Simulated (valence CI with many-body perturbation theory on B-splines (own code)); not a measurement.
# A CI+MBPT run for Hs²⁶⁺

Computed by valence CI with perturbative core correlation (CI+MBPT): four valence electrons over a frozen Dirac-Fock core [Xe] 4f14 5d10, radial functions for each j: 8 s, 8 p, 9 d, 9 f, 6 g, 3 h, 2 i, with the one-electron correlation potential Σ1 (screened to all orders), the two-electron term Σ2, the three-electron term Σ3, Breit, model QED; selected single and double excitations, second order for the rest, scaled by the run's own slope (own B-spline code, finite nucleus).

Command, and the settings that its task file holds:

```sh
python run_cv.py task.json out
```

```
atom Hs  Z=108  mass_number=269  rms_radius_fm=5.9666
core [Xe] 4f14 5d10
valence 5f2 6s2
avg = 1
basis = L
breit = 1
cap = 40000
capref = 1200
cscale = 1
de = 0.0
dress = 0
eps = 2e-08
extrap = 1
h = 0.27
hh = 1
l2 = 3
lcore = 6
maxit = 60
n2 = 5
natural = 1
nlev = 60
nno = [5, 5, 6, 7, 5, 3, 2]
nroot = 26
nsp = [3, 3, 3, 2, 1, 0, 0]
pt2 = 1
qed = 1
rpa = 1
s1 = 1
s2 = 1
s3 = 1
screen = 1
tol = 2e-05
whole = 1
```

(1) Roughly how long does this run take on one core of Intel(R) Xeon(R) Processor @ 2.30GHz, and how much memory?

Log. The first blocks belong to the next ion, which gives the ionisation energy. Fields: 2J, parity (1 odd), roots, reference size, generating configurations, candidates as configurations/state functions, variational space P, stored matrix elements, Davidson steps; e2 is the range of second-order energies in hartree. The first line gives the box (bohr), its intervals, the orbitals and the steps of their self-consistent field. Window is the range of levels sought, series limit the energy at which the first omitted orbital would enter, core excitation an estimate of the first excitation out of the core, left out the lowest levels not solved, and shifts from estimates the range by which levels moved from their first estimate, all in cm⁻¹.

```
rmax 7.0 intervals 60 orbitals 82 references ['5f2 6s2', '5f3 6s', '5f4', '5f 6s2 6p', '5f2 6s 6p'] scf 4 t 1.4
2J=9 par=1 roots 2 ref 30 generators 4 cand 3300/12197 P 1024/3752 nnz 4.7e+06 it 5
2J=9 par=1 roots 2 ref 30 generators 10 cand 9487/33814 P 1704/6206 nnz 1.1e+07 it 5
   second order: generators 15 cand 10193/35997 e2 -0.00004 -0.00001
2J=7 par=0 roots 2 ref 54 generators 3 cand 4629/14834 P 1385/4000 nnz 3.6e+06 it 4
2J=7 par=0 roots 2 ref 54 generators 11 cand 12876/41697 P 2464/7715 nnz 1.2e+07 it 5
   second order: generators 20 cand 15559/51967 e2 -0.00004 -0.00002
2J=3 par=1 roots 2 ref 30 generators 6 cand 4373/10564 P 1237/3344 nnz 3.3e+06 it 5
2J=3 par=1 roots 2 ref 30 generators 11 cand 8816/22714 P 2040/5537 nnz 7.7e+06 it 5
   second order: generators 15 cand 10583/27290 e2 -0.00003 -0.00001
reference levels 830, estimated 124, window 120116 1/cm; series limit 2773064, core excitation 1460787
2J=8 par=1 roots 7 ref 50 generators 4 cand 7928/87655 P 864/7996 nnz 1.1e+07 it 5
2J=8 par=1 roots 7 ref 50 generators 17 cand 33141/445203 P 2975/30487 nnz 1.3e+08 it 10
   second order: generators 30 cand 47435/670003 e2 -0.00061 -0.00022
2J=10 par=1 roots 7 ref 39 generators 5 cand 12076/109284 P 915/7999 nnz 1.1e+07 it 5
2J=10 par=1 roots 7 ref 39 generators 16 cand 32739/438153 P 3122/30545 nnz 1.3e+08 it 7
   second order: generators 31 cand 45831/654630 e2 -0.00062 -0.00025
2J=8 par=0 roots 7 ref 96 generators 12 cand 13376/113857 P 1227/7999 nnz 1e+07 it 7
2J=8 par=0 roots 7 ref 96 generators 31 cand 43372/541311 P 3969/31508 nnz 1.3e+08 it 9
   second order: generators 46 cand 60408/828436 e2 -0.00051 -0.00014
2J=4 par=0 roots 6 ref 91 generators 11 cand 16369/127681 P 1328/7995 nnz 1.1e+07 it 10
2J=4 par=0 roots 6 ref 91 generators 30 cand 48385/460216 P 4358/30289 nnz 1.3e+08 it 13
   second order: generators 43 cand 60203/622476 e2 -0.00030 -0.00011
2J=2 par=1 roots 5 ref 33 generators 6 cand 11620/59364 P 1538/7996 nnz 1e+07 it 5
2J=2 par=1 roots 5 ref 33 generators 18 cand 32663/222060 P 4970/28821 nnz 1.1e+08 it 8
   second order: generators 33 cand 46726/347742 e2 -0.00015 -0.00006
2J=4 par=1 roots 8 ref 49 generators 6 cand 12315/90790 P 1056/7996 nnz 1.1e+07 it 5
2J=4 par=1 roots 8 ref 49 generators 20 cand 33741/331934 P 3735/30679 nnz 1.3e+08 it 9
   second order: generators 35 cand 52739/568008 e2 -0.00049 -0.00013
2J=6 par=1 roots 6 ref 54 generators 4 cand 7933/82560 P 888/7976 nnz 1.1e+07 it 11
...
2J=2 par=0 roots 3 ref 51 generators 17 cand 41806/264594 P 3876/21504 nnz 6.4e+07 it 5
   second order: generators 21 cand 47474/318037 e2 -0.00013 -0.00008
2J=14 par=0 roots 2 ref 33 generators 3 cand 4589/44910 P 730/7989 nnz 1.6e+07 it 4
2J=14 par=0 roots 2 ref 33 generators 7 cand 16077/223366 P 2102/23800 nnz 1.4e+08 it 5
   second order: generators 11 cand 19337/289105 e2 -0.00013 -0.00008
2J=16 par=0 roots 2 ref 22 generators 4 cand 4186/34082 P 973/7990 nnz 1.5e+07 it 4
2J=16 par=0 roots 2 ref 22 generators 8 cand 14935/178831 P 2553/21649 nnz 1.1e+08 it 5
   second order: generators 13 cand 17988/234405 e2 -0.00009 -0.00006
left out: unestimated 170793, estimated 130253, shifts from estimates -120 to 67
operators 8.0
```

The Davidson iterations converged.

No measured spectrum was set against this ion. As an estimate, large intervals hold to a few tenths of a per cent, small ones and those within an open d or f shell to about a per cent. Core correlation moves these levels by up to 13000 cm⁻¹, and in measured spectra 5 to 20 % of such shifts remained as error; rates that hang on mixing are uncertain with them. The start configuration was taken from a lighter ion of the sequence.

```
Valence energy                            : -104.6002 hartree
Ionisation energy                         : 660.96 eV
Reference configurations for the orbitals : 5f2 6s2, 5f3 6s, 5f4, 5f 6s2 6p, 5f2 6s 6p
Radial orbitals                           : 82
Box radius                                : 6.98 bohr
Largest variational space                 : 31508
Lowest levels                             : (5f5/2^3 6s) J=4 0.0, (5f5/2^3 6s) J=5 11328, (5f5/2^2 6s^2) J=4 11727, (5f5/2^2 6s^2) J=2 25768, (5f5/2^3 6s) J=1 26709, (5f5/2^3 6s) J=2 [a] 31485, (5f5/2^4) J=4 35503, (5f5/2^3 6s) J=2 [b] 41108, (5f5/2^3 6s) J=3 47812, (5f5/2^2 5f7/2 6s) J=6 [a] 49337, (5f5/2^2 5f7/2 6s) J=5 [a] 52666, (5f5/2^4) J=2 54425, (5f5/2 5f7/2 6s^2) J=5 61435, (5f5/2^2 6s^2) J=0 61990 cm⁻¹
```

Levels are named by their leading jj configuration (3d3/2^4 stands for four electrons in 3d with j = 3/2), which in mixed levels can hold well under half, so a name can repeat and another be missing. Letters in brackets count levels of one name in rising energy.

Results:

(1) 6.8 min on 1 thread of Intel(R) Xeon(R) Processor @ 2.30GHz, on a shared host, peak memory 1.4 GiB.
